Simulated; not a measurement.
Computed with an electronic-structure code on PBE0-D4/def2-TZVP structures; ΔE is electronic, products minus reactants. CBS: MP2 limit from def2 TZ/QZ plus the TZ coupled-cluster correction, frozen cores. This one scheme is used for every species. Functionals use def2-TZVPP. For Ge outer-core shells are correlated without core-valence functions, which leaves a few kJ/mol of doubt a bond. Scalar relativity is left out up to krypton. Each species was taken in one conformer, which may not be the lowest.

Reaction (ligand exchange at the Si–N bond): `CO[SiH2][NH][GeH3]` + NH₃ → `CO[SiH2]N` + `[NH2][GeH3]`

```json
{"level": "PBE-D4", "ΔE (kJ/mol)": "9.1"}
{"level": "HF/def2-QZVPP", "ΔE (kJ/mol)": "8.1"}
{"level": "MP2/def2-QZVPP", "ΔE (kJ/mol)": "13.4"}
{"level": "SCS-MP2/def2-QZVPP", "ΔE (kJ/mol)": "12.3"}
```

(1) What does CCSD(T)/CBS give? (An estimate is asked.)

Largest T1 diagnostic among the species: 0.011.

Answers

(1) The calculation gave: +12.9 kJ/mol. The listed levels differ from it by -3.8, -4.8, 0.5, -0.6 kJ/mol.

In def2-TZVPP, CCSD(T) changes the Hartree–Fock value by +5.7 kJ/mol (the triples alone add +0.9 kJ/mol) and MP2 changes it by +5.9 kJ/mol. The D4 term adds +6.4 kJ/mol with B3LYP and +3.8 kJ/mol with PBE0; it sums over pairs of atoms, weighted by their polarisabilities, and B3LYP, whose exchange is more repulsive, gets the larger term.

B3LYP here is the variant with VWN-RPA as its local correlation; programs differ in this.

CCSD(T)/CBS has its own doubt, a few kJ/mol and more with outer-core shells, so smaller differences from it don't rank the levels.

Wall times of runs on species here (4 to 14 atoms): PBE-D4/def2-TZVPP single point (4 runs), 1.1 to 9 s each on 2 threads, plus one NVIDIA H100 GPU for one of the runs; PBE0-D4/def2-TZVP vibrational analysis (2 runs), 7.5 to 38 s each on 2 threads. The processor was AMD EPYC 7R13 (where recorded). Some hosts and some GPUs were shared with other jobs. The program was a development build.
